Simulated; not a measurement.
Reactions of `CNC(=N)[SiH3]`.

Gas-phase electronic energies from the program, PBE0-D4/def2-TZVP geometries. CBS: MP2 limit from def2 TZ/QZ plus the TZ coupled-cluster correction, frozen cores. This one scheme is used for every species. DFT in def2-TZVPP. For Br, Ga, Ge outer-core shells are correlated without core-valence functions, which leaves a few kJ/mol of doubt a bond. Scalar relativity is left out up to krypton. Each species was taken in one conformer, which may not be the lowest.

```
                                                                      reaction  HF/CBS(def2) (kJ/mol)  B2PLYP (kJ/mol)  r2SCAN-D4 (kJ/mol)
                                              `CNC(=N)[SiH3]` → `C1NC[SiH2]N1`                    -62              -53                 -55
 `CNC(=N)[SiH3]` + `C[O][Ga]([OH])[F]` → `[OH][Ga]([F])[O][SiH3]` + `CNC(C)=N`                   -217             -192                -187
                                    `CNC(=N)[SiH3]` + HBr → `CNC(=N)Br` + SiH₄                     18               11                   8
  `CNC(=N)[SiH3]` + `[NH2][Al]([OH])[F]` → `[NH2][Al]([F])[O][SiH3]` + `CNC=N`                   -154             -124                -117
                                          `CNC(=N)[SiH3]` → `CNC=N` + `[SiH2]`                    203              224                 250
                                             `CNC(=N)[SiH3]` → `C/N=C/N[SiH3]`                    -83              -71                 -65
                 `CNC(=N)[SiH3]` + `C=CC(=C)C` → `C=CC(=C)[SiH3]` + `CNC(C)=N`                    -24              -14                 -13
                                   `CNC(=N)[SiH3]` + H₂ → `N=C[SiH3]` + CH₃NH₂                    -28                2                  20
`CNC(=N)[SiH3]` + `[OH][GeH2][O][SiH3]` → `[SiH3][O][GeH2][SiH3]` + `CNC(=N)O`                     34               42                  32
                     `CNC(=N)[SiH3]` + `CCB(C)O` → `CCB(C)[SiH3]` + `CNC(=N)O`                    167              180                 170
```

(1) Give the CCSD(T)/CBS values in the same order. (An estimate is asked.)

Largest T1 diagnostic: 0.014, for `C[O][Ga]([OH])[F]`.

Answers

(1) The calculation gave: -68, -193, 20, -118, 230, -68, -16, 1, 44, 180 kJ/mol.

Wall times of runs on species here (2 to 16 atoms): PBE0-D4/def2-TZVPP single point (23 runs), 0.05 to 4.4 s each; r2SCAN-D4/def2-TZVPP single point (23 runs), 0.2 to 6 s each; PBE0-D4/def2-TZVP relaxation (23 runs), 0.15 s to 2.1 min each; PBE0-D4/def2-TZVP vibrational analysis (17 runs), 0.15 s to 3.6 min each; CCSD(T)/def2-TZVPP single point (23 runs), 0.1 s to 10 min each. They ran on 2 to 4 threads of various AMD EPYC, Arm Neoverse and Intel Xeon processors (where recorded). Some hosts were shared, and the program was a development build.
